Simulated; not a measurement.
All-electron atom: Db2+ in [Rn] 5f14 7s1 6f2 (not the ground configuration).

All-electron calculation, scalar-relativistic Kohn-Sham, PBEsol, spin-polarised, spherical densities, finite nucleus; open shells are filled with parallel spins first (spin-orbit coupling, left out, can overturn this in heavy ions); Fermi nuclear charge, rms radius 5.96 fm (estimated from 0.836 A^(1/3) + 0.57 fm). Program: a radial shooting solver on a logarithmic mesh with Libxc functionals.

Energy parts (eV):
| part | energy |
|---|---|
| total | -1073142.72 |
| kinetic | 1350491.38 |
| electron-nucleus | -2795043.08 |
| Hartree | 387560.42 |
| exchange-correlation | -16151.44 |

Orbitals (lengths in bohr, moments of r in powers of bohr; r(90%) holds 90 % of the orbital's charge):
1s up: occ. 1; eigenvalue (eV) -161607.4; r(90%) 0.0208; <r^2> 0.0001757
1s down: occ. 1; eigenvalue (eV) -161607.4; r(90%) 0.0208; <r^2> 0.0001757
2s up: occ. 1; eigenvalue (eV) -31918.29; r(90%) 0.0730; <r^2> 0.002576
2s down: occ. 1; eigenvalue (eV) -31918.28; r(90%) 0.0730; <r^2> 0.002576
2p up: occ. 3; eigenvalue (eV) -25028.40; r(90%) 0.0743; <r^2> 0.002515
2p down: occ. 3; eigenvalue (eV) -25028.40; r(90%) 0.0743; <r^2> 0.002515
3s up: occ. 1; eigenvalue (eV) -8410.265; r(90%) 0.177; <r^2> 0.01661
3s down: occ. 1; eigenvalue (eV) -8410.251; r(90%) 0.177; <r^2> 0.01661
3p up: occ. 3; eigenvalue (eV) -6551.715; r(90%) 0.192; <r^2> 0.01901
3p down: occ. 3; eigenvalue (eV) -6551.701; r(90%) 0.192; <r^2> 0.01901
3d up: occ. 5; eigenvalue (eV) -5261.813; r(90%) 0.181; <r^2> 0.01607
3d down: occ. 5; eigenvalue (eV) -5261.799; r(90%) 0.181; <r^2> 0.01607
4s up: occ. 1; eigenvalue (eV) -2326.296; r(90%) 0.368; <r^2> 0.07472
4s down: occ. 1; eigenvalue (eV) -2326.280; r(90%) 0.368; <r^2> 0.07472
4p up: occ. 3; eigenvalue (eV) -1722.885; r(90%) 0.409; <r^2> 0.09129
4p down: occ. 3; eigenvalue (eV) -1722.868; r(90%) 0.409; <r^2> 0.09129
4d up: occ. 5; eigenvalue (eV) -1231.382; r(90%) 0.431; <r^2> 0.09846
4d down: occ. 5; eigenvalue (eV) -1231.363; r(90%) 0.431; <r^2> 0.09845
4f up: occ. 7; eigenvalue (eV) -750.5961; r(90%) 0.428; <r^2> 0.09107
4f down: occ. 7; eigenvalue (eV) -750.5758; r(90%) 0.428; <r^2> 0.09106
5s up: occ. 1; eigenvalue (eV) -579.2138; r(90%) 0.725; <r^2> 0.2970
5s down: occ. 1; eigenvalue (eV) -579.1786; r(90%) 0.725; <r^2> 0.2969
5p up: occ. 3; eigenvalue (eV) -382.3865; r(90%) 0.836; <r^2> 0.3900
5p down: occ. 3; eigenvalue (eV) -382.3471; r(90%) 0.836; <r^2> 0.3899
5d up: occ. 5; eigenvalue (eV) -209.6659; r(90%) 0.977; <r^2> 0.5165
5d down: occ. 5; eigenvalue (eV) -209.6177; r(90%) 0.977; <r^2> 0.5165
6s up: occ. 1; eigenvalue (eV) -112.2860; r(90%) 1.56; <r^2> 1.362
6s down: occ. 1; eigenvalue (eV) -112.1799; r(90%) 1.56; <r^2> 1.358
6p up: occ. 3; eigenvalue (eV) -64.5828; r(90%) 1.98; <r^2> 2.142
6p down: occ. 3; eigenvalue (eV) -64.2701; r(90%) 1.97; <r^2> 2.115
5f up: occ. 7; eigenvalue (eV) -51.9132; r(90%) 1.38; <r^2> 0.9434
5f down: occ. 7; eigenvalue (eV) -51.8212; r(90%) 1.38; <r^2> 0.9376
7s up: occ. 1; eigenvalue (eV) -27.2054; r(90%) 3.67; <r^2> 7.444
6d up: occ. 0; eigenvalue (eV) -26.9490; r(90%) 2.96; <r^2> 4.527
6d down: occ. 0; eigenvalue (eV) -25.9158; r(90%) 2.88; <r^2> 4.305
7s down: occ. 0; eigenvalue (eV) -25.4873; r(90%) 3.57; <r^2> 7.123
7p up: occ. 0; eigenvalue (eV) -17.6690; r(90%) 4.74; <r^2> 12.44
6f up: occ. 2; eigenvalue (eV) -7.9379; r(90%) 6.46; <r^2> 21.64

The highest occupied level is 6f up at -7.938 eV. The configuration is held as typed, so some empty levels lie below it. The spin density at the nucleus is 988.9 e/bohr^3 (1s 3.0, 2s 0.7, 3s 0.0, 4s 0.1, 5s -0.1, 6s -10.9, 7s 996.2). The electron density at the nucleus is 2.133e+07 e/bohr^3 (large components only).

Cost: the run behind this took 0.38 s (wall time) on one thread (processor not recorded).
